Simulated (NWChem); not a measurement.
Program: NWChem. System: C2H6O2, charge 1, spin multiplicity 2, at the geometry of a parent with another charge or spin, in a state set for the comparison that need not be this species' ground state. Its SCF solution wasn't tested for a lower state. Level: UB3LYP/def2-TZVP, VWN1-RPA local correlation.

Part of the output:

```
             Northwest Computational Chemistry Package (NWChem) 7.3.0
             --------------------------------------------------------

                                NWChem Input Module
                                -------------------

 Scaling coordinates for geometry "geometry" by  1.889725989
 (inverse scale =  0.529177249)

                             Geometry "geometry" -> ""
                             -------------------------

 Output coordinates in angstroms (scale by  1.889725989 to convert to a.u.)

  No.       Tag          Charge          X              Y              Z
 ---- ---------------- ---------- -------------- -------------- --------------
    1 O                    8.0000     1.33936700    -0.51402200     0.01674800
    2 C                    6.0000     0.62118500     0.67196700    -0.23696700
    3 C                    6.0000    -0.81800500     0.25908400    -0.45257800
    4 O                    8.0000    -1.30844800    -0.43496700     0.65562800
    5 H                    1.0000     2.20208000    -0.28956300     0.37583800
    6 H                    1.0000     0.67093200     1.36347000     0.62624800
    7 H                    1.0000     1.00371700     1.20794700    -1.12821200
    8 H                    1.0000    -1.44377700     1.15277700    -0.60689900
    9 H                    1.0000    -0.87651000    -0.34787800    -1.38022700
   10 H                    1.0000    -0.62288000    -1.08113900     0.87151500

 Effective nuclear repulsion energy (a.u.)     134.5607680249

            Nuclear Dipole moment (a.u.)
            ----------------------------
        X                 Y               Z
 ---------------- ---------------- ----------------
    -0.0000113384     0.0000151178     0.0000018897


 Summary of "ao basis" -> "" (spherical)
 ------------------------------------------------------------------------------
       Tag                 Description            Shells   Functions and Types
 ---------------- ------------------------------  ------  ---------------------
 *                         def2-tzvp                  on all atoms

                                 NWChem DFT Module
                                 -----------------

 Summary of "ao basis" -> "ao basis" (spherical)
 ------------------------------------------------------------------------------
       Tag                 Description            Shells   Functions and Types
 ---------------- ------------------------------  ------  ---------------------
 O                         def2-tzvp                11       31   5s3p2d1f
 C                         def2-tzvp                11       31   5s3p2d1f
 H                         def2-tzvp                 4        6   3s1p

 Summary of "ao basis" -> "ao basis" (spherical)
 ------------------------------------------------------------------------------
       Tag                 Description            Shells   Functions and Types
 ---------------- ------------------------------  ------  ---------------------
 O                         def2-tzvp                11       31   5s3p2d1f
 C                         def2-tzvp                11       31   5s3p2d1f
 H                         def2-tzvp                 4        6   3s1p

            General Information
            -------------------
          SCF calculation type: DFT
          Wavefunction type:  spin polarized.
          No. of atoms     :    10
          No. of electrons :    33
           Alpha electrons :    17
            Beta electrons :    16
          Charge           :     1
          Spin multiplicity:     2
          Use of symmetry is: off; symmetry adaption is: off
          Maximum number of iterations: 100
          AO basis - number of functions:   160
                     number of shells:    68
          Convergence on energy requested:  1.00D-06
          Convergence on density requested:  1.00D-05
          Convergence on gradient requested:  5.00D-04

              XC Information
              --------------
                         B3LYP Method XC Potential
                     Hartree-Fock (Exact) Exchange  0.200
                        Slater Exchange Functional  0.800 local
                    Becke 1988 Exchange Functional  0.720 non-local
[...]
   Bfn.  Coefficient  Atom+Function         Bfn.  Coefficient  Atom+Function
  ----- ------------  ---------------      ----- ------------  ---------------
     8      0.348054   1 O  pz               11      0.288892   1 O  pz
    14      0.233792   1 O  pz              100      0.167697   4 O  py
   138      0.156791   7 H  s               103      0.139914   4 O  py
     6     -0.137062   1 O  px               67     -0.129880   3 C  s
    39     -0.123739   2 C  pz               36      0.121222   2 C  s

 Vector   17  Occ=0.000000D+00  E=-4.743330D-01
              MO Center= -4.6D-01, -1.7D-01,  1.2D-01, r^2= 2.6D+00
   Bfn.  Coefficient  Atom+Function         Bfn.  Coefficient  Atom+Function
  ----- ------------  ---------------      ----- ------------  ---------------
   100      0.224527   4 O  py              101      0.219215   4 O  pz
     8     -0.194212   1 O  pz              103      0.190568   4 O  py
   104      0.184303   4 O  pz              150      0.172796   9 H  s
    11     -0.161370   1 O  pz               99      0.151003   4 O  px
   106      0.147900   4 O  py              107      0.145625   4 O  pz

 Vector   18  Occ=0.000000D+00  E=-1.793109D-01
              MO Center=  7.4D-01, -3.5D-01,  4.4D-01, r^2= 5.3D+00
   Bfn.  Coefficient  Atom+Function         Bfn.  Coefficient  Atom+Function
  ----- ------------  ---------------      ----- ------------  ---------------
   127      0.749641   5 H  s               157      0.717870  10 H  s
    36     -0.710496   2 C  s                 5     -0.669518   1 O  s
    98     -0.613204   4 O  s               133      0.578159   6 H  s
    76      0.383680   3 C  pz               44     -0.349535   2 C  py
   139      0.328853   7 H  s               145      0.317158   8 H  s

 Vector   19  Occ=0.000000D+00  E=-1.393756D-01
              MO Center=  2.7D-01,  1.9D-01,  2.9D-01, r^2= 6.5D+00
   Bfn.  Coefficient  Atom+Function         Bfn.  Coefficient  Atom+Function
  ----- ------------  ---------------      ----- ------------  ---------------
    36      2.400744   2 C  s               133     -1.144807   6 H  s
    98     -0.864803   4 O  s               157      0.827218  10 H  s
   139     -0.809435   7 H  s                74     -0.711805   3 C  px
   127     -0.689012   5 H  s               145     -0.600323   8 H  s
    67     -0.467158   3 C  s                12      0.304930   1 O  px

   alpha - beta orbital overlaps
   -----------------------------

   alpha      1      2      3      4      5      6      7      8      9     10
    beta      1      2      3      4      5      6      7      8      9     10
 overlap   1.000  1.000  1.000  1.000  0.995  0.995  0.999  0.998  0.975  0.981

   alpha     11     12     13     14     15     16     17     18     19     20
    beta     11     12     13     14     15     17     16     18     19     20
 overlap   0.938  0.878  0.902  0.750  0.756  0.779  0.886  0.999  0.998  0.997

   alpha     21     22     23     24     25     26     27     28     29     30
    beta     21     22     23     24     25     26     27     28     29     30
 overlap   0.997  0.994  0.995  0.979  0.980  0.999  0.999  0.973  0.970  0.999

   alpha     31     32     33     34     35     36     37     38     39     40
    beta     31     32     33     34     35     36     37     38     39     40
 overlap   0.997  0.995  0.999  0.999  0.990  0.985  0.980  0.933  0.919  0.990

   alpha     41     42     43     44     45     46     47     48     49     50
    beta     41     42     43     44     45     46     47     48     49     50
 overlap   0.992  0.995  0.985  0.991  0.998  0.999  1.000  0.999  1.000  0.999

   alpha     51     52     53     54     55     56     57     58     59     60
    beta     51     52     53     54     55     56     57     58     59     60
 overlap   0.998  0.997  0.999  0.999  0.998  0.998  0.999  1.000  0.997  0.997

   alpha     61     62     63     64     65     66     67     68     69     70
    beta     61     62     63     64     65     66     67     68     69     70
 overlap   0.999  0.998  0.995  0.993  0.995  0.989  0.987  0.973  0.975  0.998

   alpha     71     72     73     74     75     76     77     78     79     80
    beta     71     72     73     74     75     76     77     78     79     80
 overlap   0.995  0.996  0.992  0.993  0.989  0.981  0.984  0.999  0.998  0.999

   alpha     81     82     83     84     85     86     87     88     89     90
    beta     81     82     83     84     85     86     87     88     89     90
 overlap   0.998  0.995  0.995  0.990  0.992  0.989  0.995  0.994  0.993  0.996

   alpha     91     92     93     94     95     96     97     98     99    100
    beta     91     92     93     94     95     96     97     98     99    100
 overlap   0.993  0.995  0.996  0.996  0.996  0.998  0.997  0.974  0.974  0.923

   alpha    101    102    103    104    105    106    107    108    109    110
    beta    101    102    103    104    105    106    107    108    109    110
 overlap   0.927  0.974  0.991  0.999  0.996  0.994  0.997  0.993  0.993  0.999

   alpha    111    112    113    114    115    116    117    118    119    120
    beta    111    112    113    114    115    116    117    118    119    120
 overlap   0.999  0.983  0.984  0.998  0.998  1.000  1.000  1.000  0.998  0.997

   alpha    121    122    123    124    125    126    127    128    129    130
    beta    121    122    123    124    125    126    127    128    129    130
 overlap   0.998  0.999  0.960  0.960  0.998  1.000  1.000  1.000  0.999  1.000

   alpha    131    132    133    134    135    136    137    138    139    140
    beta    131    132    133    134    135    136    137    138    139    140
 overlap   1.000  1.000  0.997  0.990  0.986  0.984  0.989  0.999  0.999  0.986

   alpha    141    142    143    144    145    146    147    148    149    150
    beta    141    142    143    144    145    146    147    148    149    150
 overlap   0.968  0.980  0.998  0.999  0.998  0.998  0.995  0.996  0.983  0.945

   alpha    151    152    153    154    155    156    157    158    159    160
    beta    151    152    153    154    155    156    157    158    159    160
 overlap   0.927  0.985  0.998  1.000  1.000  1.000  1.000  1.000  1.000  1.000

     --------------------------
     Expectation value of S2:
     --------------------------
      <S2> =      0.7546 (Exact =     0.7500)

 center of mass
 --------------
 x =  -0.02822023 y =  -0.06046810 z =   0.03742486

 moments of inertia (a.u.)
 ------------------
         122.648427672674          -4.775640711522          32.127146123104
          -4.775640711522         332.858768434871          34.892993927404
          32.127146123104          34.892993927404         349.344027250997

     Multipole analysis of the density
     ---------------------------------

     L   x y z        total         alpha         beta         nuclear
     -   - - -        -----         -----         ----         -------
     0   0 0 0      1.000000    -17.000000    -16.000000     34.000000

     1   1 0 0      0.379064      0.639178     -0.260103     -0.000011
     1   0 1 0      0.428947      0.393287      0.035646      0.000015
     1   0 0 1     -0.131786     -0.193094      0.061307      0.000002

     2   2 0 0    -10.626004    -86.394439    -81.090687    156.859122
     2   1 1 0      1.089413     -1.898296     -0.875543      3.863252
     2   1 0 1      2.157697      8.072921      7.250480    -13.165704
     2   0 2 0    -13.902647    -30.612654    -28.857177     45.567184
     2   0 1 1     -1.329956      9.646460      9.695395    -20.671811
     2   0 0 2    -14.156546    -25.943824    -23.373794     35.161071

 Task  times  cpu:       67.9s     wall:       67.9s

 Total times  cpu:       68.0s     wall:       68.0s
```

Task: Write an NWChem input that would produce this output.

Result: This is not unique; one that fits is 
```
start mol
memory heap 200 mb stack 900 mb global 1100 mb
charge 1
geometry units angstroms nocenter noautoz noautosym
  O      1.339367    -0.514022     0.016748
  C      0.621185     0.671967    -0.236967
  C     -0.818005     0.259084    -0.452578
  O     -1.308448    -0.434967     0.655628
  H      2.202080    -0.289563     0.375838
  H      0.670932     1.363470     0.626248
  H      1.003717     1.207947    -1.128212
  H     -1.443777     1.152777    -0.606899
  H     -0.876510    -0.347878    -1.380227
  H     -0.622880    -1.081139     0.871515
end
basis spherical
  * library def2-tzvp
end
dft
  xc b3lyp
  odft
  mult 2
  semidirect memsize 60000000 filesize 0
  iterations 100
end
task dft energy
```
